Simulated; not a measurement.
Species: Th. Configuration: [Rn] 6d2 7s1 7p1 (not the ground configuration).

All-electron calculation, Dirac Kohn-Sham, PBE, spin-unpolarised, spherical densities, finite nucleus; open shells are shared between the two j in proportion to 2j + 1; Fermi nuclear charge, rms radius 5.7848 fm. Program: a radial shooting solver on a logarithmic mesh with Libxc functionals.

Energy parts (eV):
part                       energy
total                  -721700.39
kinetic                 872716.33
electron-nucleus      -1851970.38
Hartree                 270050.63
exchange-correlation    -12496.97

Orbitals (lengths in bohr, moments of r in powers of bohr; r(max) is where P^2 peaks; r(90%) holds 90 % of the orbital's charge):
| orbital | occ. | eigenvalue (eV) | r(max) | r(90%) | <1/r> | <r> | small-component weight |
|---|---|---|---|---|---|---|---|
| 1s1/2 | 2 | -109665.5 | 0.008453 | 0.0261 | 117.8 | 0.01411 | 1.21e-01 |
| 2s1/2 | 2 | -20316.43 | 0.05021 | 0.0924 | 29.65 | 0.05847 | 2.84e-02 |
| 2p1/2 | 2 | -19594.43 | 0.03602 | 0.0801 | 29.63 | 0.04746 | 2.85e-02 |
| 2p3/2 | 4 | -16161.88 | 0.04469 | 0.0933 | 22.22 | 0.05741 | 2.43e-02 |
| 3s1/2 | 2 | -5091.915 | 0.1416 | 0.225 | 10.82 | 0.1521 | 9.71e-03 |
| 3p1/2 | 2 | -4759.849 | 0.1312 | 0.216 | 10.73 | 0.1430 | 9.67e-03 |
| 3p3/2 | 4 | -3973.716 | 0.1484 | 0.241 | 8.776 | 0.1610 | 8.44e-03 |
| 3d3/2 | 4 | -3436.834 | 0.1144 | 0.216 | 8.678 | 0.1390 | 8.33e-03 |
| 3d5/2 | 6 | -3275.478 | 0.1190 | 0.223 | 8.274 | 0.1443 | 8.02e-03 |
| 4s1/2 | 2 | -1280.806 | 0.3156 | 0.475 | 4.631 | 0.3316 | 3.49e-03 |
| 4p1/2 | 2 | -1131.459 | 0.3117 | 0.479 | 4.524 | 0.3303 | 3.39e-03 |
| 4p3/2 | 4 | -928.8653 | 0.3455 | 0.529 | 3.851 | 0.3663 | 2.92e-03 |
| 4d3/2 | 4 | -687.9417 | 0.3337 | 0.540 | 3.667 | 0.3643 | 2.71e-03 |
| 4d5/2 | 6 | -650.4589 | 0.3436 | 0.556 | 3.526 | 0.3752 | 2.59e-03 |
| 4f5/2 | 6 | -334.4918 | 0.2942 | 0.572 | 3.248 | 0.3676 | 2.25e-03 |
| 4f7/2 | 8 | -324.9364 | 0.2985 | 0.580 | 3.195 | 0.3731 | 2.20e-03 |
| 5s1/2 | 2 | -282.8344 | 0.6612 | 0.987 | 2.034 | 0.6984 | 1.09e-03 |
| 5p1/2 | 2 | -225.8731 | 0.6821 | 1.04 | 1.923 | 0.7288 | 9.98e-04 |
| 5p3/2 | 4 | -179.4759 | 0.7538 | 1.15 | 1.677 | 0.8077 | 8.41e-04 |
| 5d3/2 | 4 | -95.7840 | 0.8215 | 1.33 | 1.453 | 0.9135 | 6.56e-04 |
| 5d5/2 | 6 | -88.9502 | 0.8454 | 1.37 | 1.401 | 0.9419 | 6.22e-04 |
| 6s1/2 | 2 | -46.8423 | 1.416 | 2.18 | 0.8633 | 1.538 | 2.67e-04 |
| 6p1/2 | 2 | -30.4162 | 1.547 | 2.46 | 0.7651 | 1.718 | 2.14e-04 |
| 6p3/2 | 4 | -22.5718 | 1.733 | 2.79 | 0.6652 | 1.940 | 1.69e-04 |
| 6d3/2 | 0.8 | -4.4128 | 2.343 | 4.57 | 0.4348 | 2.969 | 7.26e-05 |
| 6d5/2 | 1.2 | -3.8573 | 2.445 | 4.83 | 0.4125 | 3.126 | 6.55e-05 |
| 7s1/2 | 1 | -5.1808 | 3.485 | 5.81 | 0.3155 | 3.999 | 3.96e-05 |
| 7p1/2 | 0.333333 | -2.3499 | 4.341 | 7.62 | 0.2430 | 5.144 | 2.26e-05 |
| 7p3/2 | 0.666667 | -1.6931 | 4.980 | 8.81 | 0.2092 | 5.935 | 1.67e-05 |

The highest occupied level is 7p3/2 at -1.693 eV. Summed over all electrons, <r^2> = 126.2 bohr^2, which gives a Langevin (diamagnetic) susceptibility term of -99.9 x 10^-6 cm^3/mol. The electron density at the nucleus is 5.217e+06 e/bohr^3. The density falls to 0.001 e/bohr^3 at r = 5.62 bohr.

Time and hardware: the calculation behind this needed 0.17 s on one thread (processor not recorded).
